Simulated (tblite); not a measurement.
C₇H₁₁O (doublet state).
Z-matrix (Å and degrees, GFN2-xTB geometry), rows numbered from 1:
```
C 
C   1  1.4771
C   2  1.3415  1  135.50
C   3  1.4912  2   93.87  1   176.07
C   4  1.5104  3  119.00  2  -118.94
C   4  1.6180  3  111.67  2   112.03
O   6  1.2986  4  109.45  3  -162.04
C   2  1.5084  1  130.17  3   176.30
H   1  1.0899  2  110.24  3  -119.03
H   1  1.0903  2  109.78  3   122.94
H   1  1.0872  2  110.87  3     2.04
H   3  1.0743  2  134.55  1    -4.02
H   5  1.0889  4  109.90  3    57.09
H   5  1.0873  4  109.55  3   177.04
H   5  1.0883  4  110.68  3   -62.85
H   6  1.1102  4  105.97  3   -37.64
H   6  1.1108  4  101.86  3    77.06
H   8  1.0886  2  115.58  1   -60.76
H   8  1.0877  2  115.84  1    69.04
```

The geometry is computed with GFN2-xTB (gas phase). This method treats the open shell by occupation alone, without spin polarisation.

Masses are those of the commonest isotopes; rigid-rotor values at the optimised geometry. The values belong to one conformer with, in the numbering `[CH3:1][C:2]1=[CH:3][C@:4]([CH3:5])([CH2:6][O:7])[CH2:8]1`, C3–C4–C6–O7 -162°.

Problem. Give the principal moments of inertia and the rotational constants in cm⁻¹.

Solution. Ia = 126.92, Ib = 376.95, Ic = 411.92 u·Å²; 505379 MHz·u·Å²/I gives 3982, 1341 and 1227 MHz, that is A = 0.13282, B = 0.04472, C = 0.04092 cm⁻¹.

Problem. What kind of rotor is it?

Solution. A near-prolate asymmetric top; Ray's κ = -0.917.

Problem. What does the inertial defect say?

Solution. Not planar: Δ = Ic − Ia − Ib = -91.96 u·Å². For a rigid frame Δ = −2 Σ m c², so Σ m c² = 45.98 u·Å² lies off the ab plane: 16.02 from hydrogen and 29.96 from heavier atoms. The atom farthest from that plane is 1.92 Å away.

Problem. Give the other two planar moments, Paa and Pbb, and the rms extents of the mass along the axes.

Solution. Paa = Σ m a² = (Ib + Ic − Ia)/2 = 330.97 and Pbb = Σ m b² = (Ia + Ic − Ib)/2 = 80.94 u·Å². With the mass M = 111.08 u, the rms extents √(P/M) along a, b and c are 1.73, 0.85, 0.64 Å.

For this open shell read J as N, the rotation without spin; fine and hyperfine splittings come on top. Its GFN2-xTB frequencies are all real (lowest 78 cm⁻¹). Zero-point vibration and centrifugal distortion are left out.

Wall-clock times with 19 atoms in the input: GFN2-xTB harmonic vibrations run, 0.68 s; GFN2-xTB geometry optimisation, 0.8 s. They ran on one thread of AMD EPYC 7B13. This isn't a like-for-like benchmark. The hosts were shared, so the times are rough.
